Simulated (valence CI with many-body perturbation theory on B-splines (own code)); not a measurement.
Valence orbitals of Hs103+

Method: configuration interaction combined with many-body perturbation theory (CI+MBPT): three valence electrons over a frozen Dirac-Fock core [He], radial functions for each j: 11 s, 11 p, 9 d, 7 f, 5 g, 2 h, 1 i, with the one-electron correlation potential Σ1, the two-electron term Σ2, the three-electron term Σ3, Breit, model QED; selected CI, second order for the rest (own B-spline code, finite nucleus).

No measured spectrum was set against this ion. As an estimate, large intervals hold to a few tenths of a per cent, small ones and those within an open d or f shell to about a per cent.

These are the spectroscopic orbitals of the CI (the correlating ones are not listed), shaped by the core and the other valence electrons. h is the expectation value of the core's Dirac-Fock operator, without the valence repulsion; Σ1 is computed up to l = 3 at one energy for each symmetry, that of its lowest orbital but kept below the first core excitation, so for empty shells it is not the orbital's own correlation shift; Breit and QED include the response of the core.

| Orbital | h (hartree) | Σ1 (cm⁻¹) | Breit (cm⁻¹) | QED (cm⁻¹) | ⟨r⟩ (bohr) |
| --- | --- | --- | --- | --- | --- |
| 2s1/2 | -1830.4 | -2458 | 517433 | 752030 | 0.04198 |
| 3s1/2 | -767.64 | -685 | 137575 | 211532 | 0.1027 |
| 4s1/2 | -414.13 | -273 | 52301 | 84399 | 0.1925 |
| 5s1/2 | -257.56 | -134 | 25499 | 41551 | 0.3111 |
| 2p1/2 | -1818.6 | -9658 | 1081044 | 166915 | 0.03275 |
| 3p1/2 | -764.66 | -2398 | 267079 | 35202 | 0.09387 |
| 4p1/2 | -412.99 | -931 | 97014 | 13382 | 0.1839 |
| 5p1/2 | -257.01 | -454 | 46836 | 6473 | 0.3028 |
| 2p3/2 | -1463.9 | -2425 | 202406 | 139799 | 0.04454 |
| 3p3/2 | -658.88 | -635 | 61892 | 37471 | 0.1113 |
| 4p3/2 | -369.26 | -256 | 39547 | 15204 | 0.2073 |
| 5p3/2 | -235.04 | -128 | 20042 | 7615 | 0.3322 |
| 3d3/2 | -657.98 | -261 | 7672 | 3069 | 0.09263 |
| 4d3/2 | -368.88 | -120 | 4323 | 2200 | 0.1889 |
| 5d3/2 | -234.84 | -63.3 | 1936 | 1304 | 0.3140 |
| 3d5/2 | -634.82 | -171 | 2125 | 11352 | 0.09780 |
| 4d5/2 | -358.98 | -77.4 | 1221 | 5540 | 0.1953 |
| 5d5/2 | -229.77 | -40.7 | 598 | 2991 | 0.3217 |
| 4f5/2 | -358.93 | -16.9 | 42.4 | -1080 | 0.1668 |
| 5f5/2 | -229.75 | -9.9 | 35.6 | -489 | 0.2934 |
| 4f7/2 | -354.34 | -14.3 | 12.9 | 1153 | 0.1702 |
| 5f7/2 | -227.38 | -8.2 | 10.9 | 651 | 0.2974 |
| 5g7/2 | -227.38 |  | 0.2 | -381 | 0.2590 |
| 5g9/2 | -226 |  | 0.1 | 304 | 0.2616 |

Among the shells of the start configuration 2s2 2p1, Σ1 is largest in size for 2p1/2, where it is 0.0024 % of h.

Lowest root of each symmetry, sizes in configuration state functions:

| J | Parity | Roots | Reference | Variational | Second order | Change by selected CI (cm⁻¹) | Change by second order (cm⁻¹) |
| --- | --- | --- | --- | --- | --- | --- | --- |
| 1/2 | even | 16 | 50 | 9109 | 4095 | -43583 | 0 |
| 3/2 | even | 19 | 70 | 16200 | 13968 | -22336 | -1 |
| 5/2 | even | 14 | 66 | 17870 | 21657 | -24044 | -1 |
| 7/2 | even | 4 | 41 | 9202 | 20072 | -14192 | -3 |
| 9/2 | even | 2 | 23 | 7372 | 13685 | -14212 | -2 |
| 1/2 | odd | 15 | 48 | 9144 | 5831 | -38969 | 0 |
| 3/2 | odd | 21 | 72 | 17659 | 12554 | -26324 | 0 |
| 5/2 | odd | 12 | 62 | 17117 | 18367 | -21805 | -2 |
| 7/2 | odd | 5 | 43 | 10593 | 18758 | -17078 | -3 |
| 9/2 | odd | 1 | 20 | 3631 | 5692 | -9369 | -3 |

Time and hardware: the calculation behind this took 2.7 min of wall time on one thread of Intel Xeon Platinum 8259CL (Skylake/Cascade Lake). The host was shared with other jobs, which can slow a run.
